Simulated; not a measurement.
Ionisation ladder of curium, from Cm44+ to Cm65+. Each ion is in the ground configuration listed by NIST, and IE = E(next ion) - E(this ion). Method: Dirac Kohn-Sham, PBE, spin-unpolarised, spherical densities, point nucleus; open shells are shared between the two j in proportion to 2j + 1; computed with a radial shooting solver on a logarithmic mesh with Libxc functionals.

| species | configuration | E (hartree) | IE, Delta-SCF (eV) | -e(HOMO) (eV) | HOMO | IE, NIST (eV) | kind | error (eV) |
|---|---|---|---|---|---|---|---|---|
| Cm44+ | [Kr] 4d10 4f6 | -30183.0236 | 2179.0 | 2132.2 | 4f7/2 | 2160 | theory | +19.0 |
| Cm45+ | [Kr] 4d10 4f5 | -30102.9485 | 2257.0 | 2209.5 | 4f7/2 | 2240 | theory | +17.0 |
| Cm46+ | [Kr] 4d10 4f4 | -30020.0060 | 2336.0 | 2287.9 | 4f7/2 | 2320 | theory | +16.0 |
| Cm47+ | [Kr] 4d10 4f3 | -29934.1591 | 2416.0 | 2367.2 | 4f7/2 | 2410 | theory | +6.0 |
| Cm48+ | [Kr] 4d10 4f2 | -29845.3711 | 2497.1 | 2447.5 | 4f7/2 | 2490 | theory | +7.1 |
| Cm49+ | [Kr] 4d10 4f1 | -29753.6056 | 2579.1 | 2528.9 | 4f7/2 | 2580 | theory | -0.9 |
| Cm50+ | [Kr] 4d10 | -29658.8267 | 3006.8 | 2940.8 | 4d5/2 | 2976 | theory | +30.8 |
| Cm51+ | [Kr] 4d9 | -29548.3291 | 3083.6 | 3017.0 | 4d5/2 | 3050 | theory | +33.6 |
| Cm52+ | [Kr] 4d8 | -29435.0088 | 3161.0 | 3093.7 | 4d5/2 | 3125 | theory | +36.0 |
| Cm53+ | [Kr] 4d7 | -29318.8446 | 3238.9 | 3171.0 | 4d5/2 | 3207 | theory | +31.9 |
| Cm54+ | [Kr] 4d6 | -29199.8156 | 3317.5 | 3248.8 | 4d5/2 | 3284 | theory | +33.5 |
| Cm55+ | [Kr] 4d5 | -29077.9013 | 3396.5 | 3327.2 | 4d5/2 | 3360 | theory | +36.5 |
| Cm56+ | [Kr] 4d4 | -28953.0815 | 3476.1 | 3406.2 | 4d5/2 | 3515 | theory | -38.9 |
| Cm57+ | [Kr] 4d3 | -28825.3365 | 3556.2 | 3485.7 | 4d5/2 | 3593 | theory | -36.8 |
| Cm58+ | [Kr] 4d2 | -28694.6470 | 3636.9 | 3565.7 | 4d5/2 | 3679 | theory | -42.1 |
| Cm59+ | [Kr] 4d1 | -28560.9943 | 3718.0 | 3646.1 | 4d5/2 | 3758 | theory | -40.0 |
| Cm60+ | [Kr] | -28424.3606 | 4216.9 | 4046.4 | 4p3/2 | 4078 | theory | +138.9 |
| Cm61+ | [Ar] 3d10 4s2 4p5 | -28269.3919 | 4298.3 | 4126.4 | 4p3/2 | 4156 | theory | +142.3 |
| Cm62+ | [Ar] 3d10 4s2 4p4 | -28111.4322 | 4379.9 | 4206.6 | 4p3/2 | 4239 | theory | +140.9 |
| Cm63+ | [Ar] 3d10 4s2 4p3 | -27950.4736 | 4461.7 | 4287.0 | 4p3/2 | 4317 | theory | +144.7 |
| Cm64+ | [Ar] 3d10 4s2 4p2 | -27786.5104 | 4543.5 | 4367.5 | 4p3/2 | 4791 | theory | -247.5 |
| Cm65+ | [Ar] 3d10 4s2 4p1 | -27619.5390 | 4625.5 | 4448.0 | 4p3/2 | 4880 | theory | -254.5 |

Reference values: NIST Atomic Spectra Database (exp. = measured, semi-emp. = semi-empirical, theory = theoretical value adopted there). The ionisation energy per charge of the ion left behind rises most, in proportion, at Cm50+ ([Kr] 4d10), from 51.581 to 58.957 eV. Spin polarisation and multiplet splitting are left out, so open shells lie too high by an amount that depends on their filling. Sharing an open shell by 2j + 1 raises it above the true ground level by a part of the spin-orbit splitting, which enters the differences from NIST.

Beside tabulated values, note that spin-unpolarised runs miss the spin-polarisation part of the exchange energy of open shells.

Cost: 23 timed runs behind this needed 0.07 to 0.1 s of wall time each (median 0.08 s), on one thread (processor not recorded).
